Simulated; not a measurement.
Born–Oppenheimer molecular dynamics of BClFH2N (6 atoms, charge 0, multiplicity 1). It starts from a relaxed structure.

Method: RKS BHLYP/6-31G*.

```json
{
 "ensemble": "NVT, Langevin thermostat",
 "time step": "0.5 fs",
 "steps asked": "166",
 "set temperature": "500 K",
 "friction": "0.001 /fs",
 "seed": "357667"
}
```

Frames 0.5 fs apart, positions in Å, forces in eV/Å.

Velocities at 25 fs (Å/ps):

```
B -1.12 -5.68 -4.46
N -3.50 1.56 -0.27
H 9.30 3.37 5.55
H -2.14 26.54 20.51
F -0.50 -3.45 2.59
Cl 0.42 2.23 -0.90
```

```xyz
6
Properties=species:S:1:pos:R:3:forces:R:3 time_fs=25 energy_less_start_eV=0.205 T=175
B -0.048 0.049 0.111 -0.55 -0.35 0.56
N -0.043 0.093 1.527 -0.50 -0.26 -0.98
H -0.825 -0.053 2.154 0.20 0.17 -0.76
H 0.784 -0.315 1.883 0.85 0.06 0.66
F 1.079 0.004 -0.572 0.27 0.12 0.35
Cl -1.505 -0.096 -0.879 -0.26 0.26 0.17
6
Properties=species:S:1:pos:R:3:forces:R:3 time_fs=25.5 energy_less_start_eV=0.197 T=189
B -0.048 0.046 0.109 -0.56 -0.33 0.72
N -0.044 0.093 1.526 -0.34 -0.27 -1.07
H -0.820 -0.051 2.156 0.03 0.16 -0.68
H 0.784 -0.302 1.894 0.84 0.08 0.58
F 1.079 0.003 -0.571 0.32 0.11 0.31
Cl -1.504 -0.094 -0.880 -0.29 0.24 0.15
6
Properties=species:S:1:pos:R:3:forces:R:3 time_fs=26 energy_less_start_eV=0.187 T=195
B -0.049 0.043 0.107 -0.56 -0.31 0.87
N -0.046 0.094 1.526 -0.04 -0.32 -1.15
H -0.816 -0.049 2.156 -0.18 0.14 -0.57
H 0.785 -0.288 1.907 0.72 0.15 0.46
F 1.078 0.001 -0.570 0.38 0.10 0.26
Cl -1.504 -0.093 -0.880 -0.32 0.23 0.12
6
Properties=species:S:1:pos:R:3:forces:R:3 time_fs=26.5 energy_less_start_eV=0.177 T=209
B -0.050 0.040 0.105 -0.55 -0.28 1.01
N -0.048 0.095 1.525 0.36 -0.39 -1.19
H -0.812 -0.046 2.155 -0.40 0.11 -0.43
H 0.789 -0.275 1.920 0.51 0.25 0.29
F 1.078 -0.001 -0.568 0.43 0.10 0.21
Cl -1.504 -0.092 -0.881 -0.34 0.21 0.10
6
Properties=species:S:1:pos:R:3:forces:R:3 time_fs=27 energy_less_start_eV=0.169 T=217
B -0.050 0.037 0.104 -0.53 -0.26 1.12
N -0.050 0.095 1.525 0.80 -0.48 -1.18
H -0.809 -0.043 2.153 -0.61 0.08 -0.29
H 0.794 -0.261 1.935 0.23 0.37 0.09
F 1.078 -0.003 -0.567 0.47 0.09 0.17
Cl -1.504 -0.091 -0.881 -0.37 0.20 0.09
6
Properties=species:S:1:pos:R:3:forces:R:3 time_fs=27.5 energy_less_start_eV=0.164 T=226
B -0.051 0.033 0.103 -0.50 -0.24 1.21
N -0.052 0.096 1.524 1.22 -0.56 -1.13
H -0.807 -0.040 2.151 -0.78 0.06 -0.17
H 0.799 -0.246 1.950 -0.06 0.47 -0.12
F 1.078 -0.004 -0.565 0.50 0.08 0.13
Cl -1.504 -0.090 -0.882 -0.38 0.19 0.07
6
Properties=species:S:1:pos:R:3:forces:R:3 time_fs=28 energy_less_start_eV=0.161 T=233
B -0.052 0.030 0.102 -0.46 -0.21 1.28
N -0.054 0.096 1.523 1.58 -0.63 -1.03
H -0.808 -0.037 2.148 -0.90 0.04 -0.08
H 0.804 -0.230 1.965 -0.34 0.56 -0.33
F 1.077 -0.006 -0.564 0.53 0.07 0.09
Cl -1.504 -0.089 -0.882 -0.40 0.17 0.06
6
Properties=species:S:1:pos:R:3:forces:R:3 time_fs=28.5 energy_less_start_eV=0.157 T=227
B -0.053 0.027 0.101 -0.41 -0.19 1.33
N -0.055 0.096 1.522 1.81 -0.68 -0.90
H -0.810 -0.033 2.144 -0.95 0.03 -0.03
H 0.809 -0.213 1.980 -0.58 0.61 -0.51
F 1.077 -0.007 -0.562 0.55 0.07 0.06
Cl -1.504 -0.088 -0.882 -0.42 0.16 0.06
6
Properties=species:S:1:pos:R:3:forces:R:3 time_fs=29 energy_less_start_eV=0.152 T=237
B -0.053 0.023 0.101 -0.35 -0.16 1.37
N -0.056 0.096 1.520 1.89 -0.70 -0.76
H -0.814 -0.029 2.140 -0.93 0.03 -0.03
H 0.812 -0.195 1.992 -0.75 0.63 -0.64
F 1.077 -0.009 -0.560 0.57 0.06 0.03
Cl -1.504 -0.087 -0.883 -0.43 0.14 0.05
6
Properties=species:S:1:pos:R:3:forces:R:3 time_fs=29.5 energy_less_start_eV=0.142 T=252
B -0.054 0.020 0.100 -0.29 -0.12 1.38
N -0.056 0.096 1.519 1.82 -0.69 -0.61
H -0.821 -0.025 2.135 -0.83 0.04 -0.08
H 0.814 -0.175 2.004 -0.84 0.60 -0.73
F 1.077 -0.011 -0.559 0.57 0.05 0.00
Cl -1.504 -0.086 -0.883 -0.44 0.13 0.04
6
Properties=species:S:1:pos:R:3:forces:R:3 time_fs=30 energy_less_start_eV=0.128 T=282
B -0.055 0.016 0.100 -0.22 -0.09 1.37
N -0.057 0.096 1.518 1.60 -0.67 -0.45
H -0.829 -0.021 2.130 -0.65 0.06 -0.18
H 0.813 -0.153 2.014 -0.85 0.56 -0.77
F 1.078 -0.012 -0.557 0.57 0.04 -0.02
Cl -1.505 -0.085 -0.883 -0.45 0.11 0.04
6
Properties=species:S:1:pos:R:3:forces:R:3 time_fs=30.5 energy_less_start_eV=0.111 T=308
B -0.056 0.013 0.101 -0.14 -0.06 1.33
N -0.057 0.096 1.516 1.22 -0.63 -0.28
H -0.839 -0.017 2.125 -0.41 0.08 -0.31
H 0.811 -0.130 2.021 -0.78 0.48 -0.74
F 1.078 -0.014 -0.556 0.56 0.03 -0.04
Cl -1.505 -0.085 -0.883 -0.46 0.09 0.04
```

Of the whole run (83 fs, mean temperature of the second half 233 K): The mean temperature of the second half is 53 % below the set value. A run of 0.083 ps of so small a system gives no equilibrium averages.

The run took 4.8 min on 1 thread of Intel(R) Xeon(R) Platinum 8488C (Sapphire Rapids) (shared host), peak memory 0.14 GiB.
